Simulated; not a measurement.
Born–Oppenheimer molecular dynamics of C4H10OSi (16 atoms, charge 0, multiplicity 1). It starts from a relaxed structure.

Method: RKS BLYP/STO-3G.

* ensemble: NVT, Langevin thermostat
* time step: 0.25 fs
* steps asked: 143
* set temperature: 400 K
* friction: 0.001 /fs
* seed: 240135

Frames 0.25 fs apart, positions in Å, forces in eV/Å.

Velocities at 32.5 fs (Å/ps):

```
C 1.68 2.93 -6.10
C -0.61 -7.15 4.92
C -0.70 0.31 6.17
C -0.87 -1.86 -1.87
Si 1.32 0.81 -0.99
O -0.26 1.65 -0.75
H -12.88 17.99 22.55
H 11.32 12.26 19.50
H 15.88 -18.55 23.64
H -2.67 11.53 16.15
H -9.77 22.84 7.16
H 4.21 1.85 0.42
H 8.37 1.74 -13.54
H -6.54 -7.53 4.46
H -4.37 -13.88 18.98
H -7.57 1.10 6.30
```

```xyz
16
Properties=species:S:1:pos:R:3:forces:R:3 time_fs=32.5 energy_less_start_eV=0.521 T=180
C 0.519 0.152 1.947 2.43 0.87 0.06
C 0.761 0.259 0.419 -0.68 0.94 -1.45
C 0.780 -1.091 -0.451 -2.92 -0.19 0.41
C -0.235 -0.664 -1.656 0.07 -1.49 0.08
Si -0.742 0.875 -0.704 0.48 1.74 0.62
O -2.382 0.823 -0.117 -0.08 -0.41 0.15
H 1.462 -0.126 2.487 -0.41 -0.21 -0.14
H -0.207 -0.605 2.068 -1.54 -1.63 0.81
H 0.170 1.076 2.445 -0.19 0.27 -0.34
H 1.651 0.867 0.127 -0.06 -0.06 0.48
H 0.266 -1.938 0.092 0.73 0.44 -0.04
H 1.710 -1.430 -0.874 1.40 -0.30 -0.04
H 0.383 -0.681 -2.585 -0.72 0.65 -0.07
H -1.090 -1.402 -1.768 0.83 0.45 -0.07
H -0.604 2.292 -1.199 0.27 -0.78 -0.08
H -2.506 1.708 0.434 0.38 -0.30 -0.37
16
Properties=species:S:1:pos:R:3:forces:R:3 time_fs=32.75 energy_less_start_eV=0.527 T=172
C 0.520 0.153 1.946 2.47 0.84 0.19
C 0.761 0.257 0.421 -0.64 1.06 -1.50
C 0.780 -1.090 -0.449 -2.81 -0.13 0.29
C -0.235 -0.664 -1.657 0.11 -1.50 0.01
Si -0.742 0.875 -0.704 0.45 1.65 0.68
O -2.382 0.824 -0.118 -0.09 -0.40 0.16
H 1.459 -0.121 2.493 -0.36 -0.25 -0.18
H -0.205 -0.602 2.073 -1.60 -1.70 0.80
H 0.174 1.071 2.451 -0.25 0.38 -0.37
H 1.650 0.870 0.131 -0.09 -0.11 0.47
H 0.264 -1.932 0.094 0.70 0.33 0.00
H 1.712 -1.430 -0.874 1.32 -0.29 0.01
H 0.385 -0.680 -2.588 -0.79 0.64 0.04
H -1.092 -1.403 -1.767 0.87 0.48 -0.08
H -0.604 2.289 -1.194 0.29 -0.68 -0.12
H -2.508 1.708 0.435 0.40 -0.32 -0.39
16
Properties=species:S:1:pos:R:3:forces:R:3 time_fs=33 energy_less_start_eV=0.529 T=171
C 0.520 0.154 1.944 2.44 0.76 0.32
C 0.760 0.255 0.422 -0.61 1.17 -1.54
C 0.779 -1.090 -0.448 -2.65 -0.07 0.15
C -0.235 -0.665 -1.657 0.16 -1.49 -0.04
Si -0.741 0.875 -0.704 0.43 1.54 0.74
O -2.382 0.824 -0.118 -0.09 -0.39 0.17
H 1.455 -0.117 2.498 -0.29 -0.29 -0.22
H -0.203 -0.601 2.079 -1.60 -1.72 0.78
H 0.178 1.067 2.456 -0.30 0.49 -0.39
H 1.650 0.873 0.136 -0.12 -0.15 0.45
H 0.262 -1.926 0.096 0.66 0.21 0.05
H 1.714 -1.429 -0.874 1.21 -0.27 0.07
H 0.386 -0.679 -2.592 -0.85 0.62 0.13
H -1.092 -1.405 -1.766 0.89 0.50 -0.09
H -0.605 2.284 -1.189 0.31 -0.58 -0.17
H -2.510 1.708 0.437 0.41 -0.34 -0.40
16
Properties=species:S:1:pos:R:3:forces:R:3 time_fs=33.25 energy_less_start_eV=0.527 T=172
C 0.521 0.154 1.943 2.35 0.63 0.46
C 0.760 0.254 0.423 -0.58 1.28 -1.58
C 0.779 -1.090 -0.446 -2.46 -0.01 -0.01
C -0.235 -0.665 -1.658 0.22 -1.47 -0.09
Si -0.741 0.876 -0.704 0.40 1.42 0.81
O -2.383 0.824 -0.118 -0.09 -0.40 0.16
H 1.452 -0.113 2.503 -0.22 -0.33 -0.25
H -0.203 -0.600 2.085 -1.55 -1.67 0.75
H 0.181 1.063 2.461 -0.35 0.59 -0.41
H 1.649 0.876 0.141 -0.14 -0.19 0.43
H 0.261 -1.920 0.098 0.61 0.09 0.10
H 1.717 -1.430 -0.874 1.07 -0.24 0.14
H 0.387 -0.678 -2.595 -0.90 0.61 0.22
H -1.093 -1.406 -1.765 0.89 0.51 -0.10
H -0.605 2.280 -1.185 0.33 -0.46 -0.21
H -2.511 1.707 0.438 0.42 -0.34 -0.41
16
Properties=species:S:1:pos:R:3:forces:R:3 time_fs=33.5 energy_less_start_eV=0.522 T=172
C 0.522 0.155 1.941 2.19 0.45 0.60
C 0.760 0.252 0.424 -0.57 1.37 -1.60
C 0.778 -1.090 -0.445 -2.23 0.06 -0.18
C -0.235 -0.666 -1.658 0.27 -1.44 -0.12
Si -0.741 0.876 -0.705 0.37 1.28 0.87
O -2.383 0.825 -0.118 -0.09 -0.42 0.15
H 1.448 -0.109 2.508 -0.13 -0.37 -0.28
H -0.203 -0.601 2.091 -1.45 -1.56 0.70
H 0.184 1.059 2.466 -0.40 0.67 -0.44
H 1.647 0.879 0.146 -0.15 -0.22 0.40
H 0.260 -1.914 0.100 0.56 -0.05 0.16
H 1.721 -1.430 -0.874 0.91 -0.21 0.21
H 0.387 -0.676 -2.598 -0.94 0.59 0.30
H -1.092 -1.407 -1.764 0.88 0.50 -0.11
H -0.606 2.275 -1.181 0.35 -0.34 -0.26
H -2.511 1.707 0.438 0.43 -0.32 -0.40
16
Properties=species:S:1:pos:R:3:forces:R:3 time_fs=33.75 energy_less_start_eV=0.516 T=175
C 0.523 0.156 1.940 1.97 0.24 0.76
C 0.760 0.251 0.425 -0.56 1.46 -1.63
C 0.778 -1.090 -0.443 -1.98 0.12 -0.37
C -0.235 -0.667 -1.659 0.33 -1.39 -0.14
Si -0.740 0.876 -0.705 0.34 1.14 0.93
O -2.383 0.825 -0.118 -0.08 -0.45 0.13
H 1.444 -0.106 2.513 -0.05 -0.41 -0.30
H -0.204 -0.603 2.098 -1.30 -1.41 0.64
H 0.187 1.056 2.471 -0.44 0.75 -0.47
H 1.646 0.881 0.152 -0.15 -0.24 0.37
H 0.259 -1.907 0.102 0.49 -0.19 0.22
H 1.724 -1.430 -0.874 0.74 -0.17 0.29
H 0.387 -0.674 -2.601 -0.96 0.57 0.37
H -1.091 -1.407 -1.764 0.86 0.48 -0.12
H -0.606 2.270 -1.177 0.37 -0.21 -0.31
H -2.512 1.706 0.439 0.43 -0.30 -0.39
16
Properties=species:S:1:pos:R:3:forces:R:3 time_fs=34 energy_less_start_eV=0.509 T=177
C 0.524 0.157 1.938 1.71 -0.01 0.93
C 0.760 0.249 0.426 -0.55 1.54 -1.64
C 0.777 -1.090 -0.442 -1.72 0.19 -0.56
C -0.235 -0.667 -1.659 0.39 -1.32 -0.15
Si -0.740 0.876 -0.705 0.31 0.99 0.99
O -2.383 0.825 -0.118 -0.07 -0.48 0.11
H 1.440 -0.103 2.517 0.04 -0.45 -0.31
H -0.206 -0.605 2.106 -1.12 -1.21 0.56
H 0.189 1.053 2.475 -0.48 0.82 -0.49
H 1.645 0.884 0.157 -0.15 -0.27 0.34
H 0.259 -1.901 0.103 0.42 -0.34 0.29
H 1.729 -1.431 -0.873 0.56 -0.12 0.37
H 0.386 -0.672 -2.604 -0.98 0.56 0.43
H -1.090 -1.407 -1.763 0.82 0.45 -0.13
H -0.606 2.265 -1.173 0.39 -0.08 -0.36
H -2.513 1.705 0.439 0.43 -0.26 -0.37
16
Properties=species:S:1:pos:R:3:forces:R:3 time_fs=34.25 energy_less_start_eV=0.505 T=182
C 0.525 0.158 1.937 1.41 -0.27 1.11
C 0.759 0.248 0.426 -0.55 1.62 -1.65
C 0.776 -1.090 -0.440 -1.45 0.25 -0.75
C -0.235 -0.668 -1.659 0.46 -1.24 -0.15
Si -0.739 0.877 -0.705 0.27 0.83 1.06
O -2.383 0.826 -0.118 -0.05 -0.52 0.08
H 1.436 -0.100 2.522 0.13 -0.48 -0.33
H -0.209 -0.609 2.113 -0.91 -0.99 0.48
H 0.192 1.051 2.479 -0.51 0.87 -0.52
H 1.643 0.886 0.163 -0.15 -0.28 0.30
H 0.259 -1.895 0.106 0.35 -0.48 0.36
H 1.734 -1.431 -0.872 0.38 -0.08 0.45
H 0.385 -0.670 -2.607 -0.99 0.54 0.47
H -1.088 -1.406 -1.763 0.77 0.40 -0.14
H -0.606 2.259 -1.170 0.40 0.05 -0.41
H -2.513 1.704 0.439 0.42 -0.22 -0.35
16
Properties=species:S:1:pos:R:3:forces:R:3 time_fs=34.5 energy_less_start_eV=0.502 T=182
C 0.526 0.159 1.936 1.09 -0.53 1.29
C 0.759 0.246 0.427 -0.55 1.69 -1.66
C 0.775 -1.090 -0.438 -1.18 0.31 -0.93
C -0.235 -0.669 -1.660 0.52 -1.15 -0.13
Si -0.739 0.877 -0.705 0.24 0.67 1.11
O -2.383 0.826 -0.119 -0.03 -0.57 0.04
H 1.433 -0.098 2.526 0.23 -0.51 -0.34
H -0.212 -0.612 2.121 -0.69 -0.76 0.39
H 0.193 1.049 2.482 -0.53 0.91 -0.56
H 1.642 0.888 0.169 -0.14 -0.30 0.26
H 0.259 -1.889 0.108 0.27 -0.62 0.42
H 1.738 -1.431 -0.871 0.19 -0.03 0.53
H 0.382 -0.667 -2.609 -0.98 0.52 0.50
H -1.086 -1.406 -1.763 0.70 0.35 -0.14
H -0.606 2.254 -1.167 0.42 0.19 -0.46
H -2.513 1.702 0.438 0.42 -0.17 -0.32
16
Properties=species:S:1:pos:R:3:forces:R:3 time_fs=34.75 energy_less_start_eV=0.503 T=185
C 0.527 0.160 1.935 0.76 -0.80 1.48
C 0.759 0.245 0.428 -0.56 1.75 -1.66
C 0.774 -1.090 -0.437 -0.91 0.36 -1.11
C -0.235 -0.670 -1.660 0.58 -1.05 -0.10
Si -0.739 0.877 -0.705 0.20 0.51 1.17
O -2.383 0.826 -0.119 -0.01 -0.62 0.00
H 1.429 -0.096 2.530 0.32 -0.54 -0.35
H -0.215 -0.617 2.130 -0.45 -0.50 0.29
H 0.195 1.047 2.485 -0.55 0.94 -0.60
H 1.640 0.890 0.176 -0.12 -0.31 0.21
H 0.259 -1.883 0.111 0.20 -0.75 0.48
H 1.743 -1.432 -0.870 0.01 0.01 0.60
H 0.380 -0.663 -2.611 -0.96 0.50 0.52
H -1.084 -1.405 -1.763 0.63 0.28 -0.15
H -0.606 2.248 -1.164 0.44 0.33 -0.51
H -2.512 1.701 0.438 0.41 -0.11 -0.28
16
Properties=species:S:1:pos:R:3:forces:R:3 time_fs=35 energy_less_start_eV=0.507 T=183
C 0.529 0.161 1.933 0.42 -1.05 1.68
C 0.759 0.244 0.428 -0.58 1.81 -1.65
C 0.773 -1.090 -0.436 -0.65 0.40 -1.27
C -0.235 -0.671 -1.661 0.64 -0.94 -0.05
Si -0.738 0.878 -0.706 0.17 0.34 1.23
O -2.383 0.826 -0.119 0.02 -0.68 -0.04
H 1.425 -0.094 2.534 0.41 -0.56 -0.35
H -0.220 -0.621 2.138 -0.22 -0.25 0.18
H 0.197 1.047 2.488 -0.56 0.95 -0.64
H 1.639 0.891 0.182 -0.09 -0.31 0.17
H 0.260 -1.878 0.114 0.14 -0.86 0.53
H 1.748 -1.432 -0.868 -0.16 0.05 0.66
H 0.377 -0.660 -2.613 -0.92 0.48 0.52
H -1.081 -1.404 -1.763 0.54 0.21 -0.16
H -0.605 2.243 -1.161 0.45 0.46 -0.56
H -2.511 1.700 0.437 0.39 -0.05 -0.24
16
Properties=species:S:1:pos:R:3:forces:R:3 time_fs=35.25 energy_less_start_eV=0.515 T=178
C 0.530 0.161 1.932 0.08 -1.28 1.87
C 0.758 0.242 0.429 -0.60 1.86 -1.63
C 0.772 -1.089 -0.434 -0.41 0.44 -1.42
C -0.235 -0.672 -1.661 0.69 -0.82 0.02
Si -0.738 0.878 -0.706 0.14 0.18 1.27
O -2.383 0.827 -0.119 0.05 -0.73 -0.09
H 1.421 -0.093 2.537 0.50 -0.58 -0.35
H -0.224 -0.626 2.147 0.01 0.00 0.07
H 0.198 1.046 2.490 -0.56 0.94 -0.68
H 1.637 0.893 0.189 -0.07 -0.31 0.12
H 0.260 -1.874 0.117 0.08 -0.96 0.57
H 1.753 -1.432 -0.866 -0.32 0.08 0.72
H 0.373 -0.656 -2.614 -0.88 0.45 0.50
H -1.078 -1.403 -1.763 0.45 0.14 -0.17
H -0.604 2.239 -1.159 0.47 0.59 -0.61
H -2.510 1.698 0.437 0.38 0.02 -0.20
```

Of the whole run (36 fs, mean temperature of the second half 212 K): The mean temperature of the second half is 47 % below the set value. A run of 0.036 ps of so small a system gives no equilibrium averages. Limits of this set-up: minimal basis.

The run took 8.7 min on 1 thread of Arm Neoverse V1, on a shared host, peak memory 0.1 GiB.
